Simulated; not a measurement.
C₃₃H₃₆, a nanocrystal cut from hexagonal diamond. Total charge 0; triplet. Geometry PBE-D4/def2-SVP, that of the neutral singlet; atoms count from 1.

```xyz
69

C    -0.897    2.841    0.841
C    -0.489    1.837    1.930
C    -2.984    1.361    1.547
C    -1.735    0.977    2.355
C     1.881    1.749    0.956
C     0.647    0.913    1.404
C     1.043   -0.122    2.496
C    -1.424   -0.505    2.106
C    -0.210   -0.972    2.919
C     2.147   -1.049    1.967
C     0.014   -2.469    2.656
C    -1.424    2.062   -0.372
C    -2.671    1.200    0.051
C     0.953    1.972   -1.387
C     2.165    1.540   -0.534
C    -0.311    1.143   -0.946
C     0.104    0.130    0.169
C    -2.378   -0.280   -0.231
C    -1.157   -0.732    0.601
C     2.455    0.053   -0.832
C     1.221   -0.814   -0.379
C     1.606   -1.810    0.749
C    -0.857   -2.223    0.332
C     0.352   -2.662    1.169
C     1.276    1.780   -2.875
C    -0.858    0.326   -2.146
C    -2.102   -0.525   -1.719
C     1.529    0.289   -3.136
C     2.765   -0.123   -2.325
C     0.283   -0.559   -2.697
C     0.635   -1.583   -1.594
C    -1.864   -2.022   -1.946
C    -0.609   -2.432   -1.167
H    -1.665    3.542    1.222
H    -0.042    3.482    0.556
H    -0.094    2.383    2.813
H    -3.315    2.393    1.782
H    -3.828    0.695    1.825
H    -1.930    1.120    3.439
H     1.717    2.827    1.156
H     2.777    1.473    1.548
H     1.422    0.447    3.374
H    -2.310   -1.114    2.396
H    -0.421   -0.808    3.997
H     3.053   -0.472    1.700
H     2.480   -1.753    2.755
H     0.811   -2.879    3.308
H    -0.910   -3.034    2.904
H    -1.718    2.773   -1.175
H    -3.553    1.507   -0.552
H     0.760    3.051   -1.207
H     3.049    2.146   -0.832
H    -3.256   -0.889    0.082
H     3.348   -0.257   -0.249
H     2.395   -2.482    0.347
H    -1.747   -2.817    0.640
H     0.551   -3.736    0.966
H     2.180    2.371   -3.140
H     0.457    2.169   -3.513
H    -1.182    1.040   -2.930
H    -2.988   -0.193   -2.300
H     1.718    0.124   -4.217
H     3.632    0.516   -2.603
H     3.066   -1.165   -2.548
H    -0.087   -1.106   -3.587
H     1.414   -2.277   -1.970
H    -2.740   -2.602   -1.584
H    -1.762   -2.255   -3.026
H    -0.394   -3.508   -1.341
```

Single mean-field runs in def2-SVP are fitted with def2-universal-jkfit. At PBE0-D4/def2-SVP a singlet of charge 0 lies 6.53 eV below the triplet at the same geometry.

Q: Estimate the Mulliken populations of the heavy atoms from the PBE0/def2-SVP orbitals of the program.

A: 
```json
{"atom": "C1", "charge (e)": "0.19", "spin (α − β)": "-0.01"}
{"atom": "C2", "charge (e)": "-0.04", "spin (α − β)": "0.02"}
{"atom": "C3", "charge (e)": "0.20", "spin (α − β)": "-0.01"}
{"atom": "C4", "charge (e)": "-0.06", "spin (α − β)": "0.01"}
{"atom": "C5", "charge (e)": "0.23", "spin (α − β)": "-0.01"}
{"atom": "C6", "charge (e)": "-0.25", "spin (α − β)": "0.02"}
{"atom": "C7", "charge (e)": "-0.04", "spin (α − β)": "0.03"}
{"atom": "C8", "charge (e)": "0.07", "spin (α − β)": "0.01"}
{"atom": "C9", "charge (e)": "-0.06", "spin (α − β)": "0.02"}
{"atom": "C10", "charge (e)": "0.19", "spin (α − β)": "-0.01"}
{"atom": "C11", "charge (e)": "0.20", "spin (α − β)": "-0.01"}
{"atom": "C12", "charge (e)": "-0.02", "spin (α − β)": "0.02"}
{"atom": "C13", "charge (e)": "-0.06", "spin (α − β)": "0.01"}
{"atom": "C14", "charge (e)": "-0.08", "spin (α − β)": "0.00"}
{"atom": "C15", "charge (e)": "-0.06", "spin (α − β)": "0.02"}
{"atom": "C16", "charge (e)": "-0.20", "spin (α − β)": "0.07"}
{"atom": "C17", "charge (e)": "-0.12", "spin (α − β)": "0.08"}
{"atom": "C18", "charge (e)": "0.08", "spin (α − β)": "0.04"}
{"atom": "C19", "charge (e)": "-0.34", "spin (α − β)": "0.04"}
{"atom": "C20", "charge (e)": "-0.08", "spin (α − β)": "0.00"}
{"atom": "C21", "charge (e)": "-0.20", "spin (α − β)": "0.06"}
{"atom": "C22", "charge (e)": "-0.02", "spin (α − β)": "0.03"}
{"atom": "C23", "charge (e)": "0.08", "spin (α − β)": "0.03"}
{"atom": "C24", "charge (e)": "-0.06", "spin (α − β)": "0.01"}
{"atom": "C25", "charge (e)": "0.20", "spin (α − β)": "-0.01"}
{"atom": "C26", "charge (e)": "0.05", "spin (α − β)": "-0.01"}
{"atom": "C27", "charge (e)": "-0.03", "spin (α − β)": "-0.01"}
{"atom": "C28", "charge (e)": "-0.16", "spin (α − β)": "0.00"}
{"atom": "C29", "charge (e)": "0.20", "spin (α − β)": "-0.01"}
{"atom": "C30", "charge (e)": "0.04", "spin (α − β)": "0.03"}
{"atom": "C31", "charge (e)": "0.05", "spin (α − β)": "0.00"}
{"atom": "C32", "charge (e)": "0.23", "spin (α − β)": "0.00"}
{"atom": "C33", "charge (e)": "-0.03", "spin (α − β)": "0.00"}
```
Mulliken values and Mayer orders depend strongly on the basis.

Q: Where does the spin sit?

A: Summed by element: C 0.47, H 1.53, of 2 unpaired in all. Largest on single atoms: H60 0.11, H49 0.10, H61 0.09.

Q: And the Mayer bond orders between bonded heavy atoms (over 0.3, the first 40 of 48)?

A: C1–C2 1.07 (1.54 Å); C1–C12 1.09 (1.53 Å); C2–C4 0.97 (1.57 Å); C2–C6 0.99 (1.56 Å); C3–C4 1.08 (1.54 Å); C3–C13 1.10 (1.54 Å); C4–C8 1.02 (1.53 Å); C5–C6 1.00 (1.56 Å); C5–C15 1.08 (1.53 Å); C6–C7 0.98 (1.56 Å); C6–C17 0.96 (1.56 Å); C7–C9 0.97 (1.57 Å); C7–C10 1.07 (1.54 Å); C8–C9 1.01 (1.53 Å); C8–C19 1.01 (1.55 Å); C9–C11 1.09 (1.54 Å); C10–C22 1.09 (1.53 Å); C11–C24 1.10 (1.54 Å); C12–C13 0.97 (1.57 Å); C12–C16 0.97 (1.55 Å); C13–C18 1.01 (1.53 Å); C14–C15 1.01 (1.54 Å); C14–C16 0.91 (1.58 Å); C14–C25 1.10 (1.53 Å); C15–C20 1.01 (1.54 Å); C16–C17 0.90 (1.56 Å); C16–C26 1.05 (1.55 Å); C17–C19 0.82 (1.59 Å); C17–C21 0.92 (1.56 Å); C18–C19 0.96 (1.54 Å); C18–C27 1.05 (1.53 Å); C19–C23 0.97 (1.54 Å); C20–C21 0.91 (1.58 Å); C20–C29 1.10 (1.53 Å); C21–C22 0.96 (1.55 Å); C21–C31 1.05 (1.55 Å); C22–C24 0.97 (1.57 Å); C23–C24 1.00 (1.53 Å); C23–C33 1.05 (1.53 Å); C25–C28 1.08 (1.53 Å).
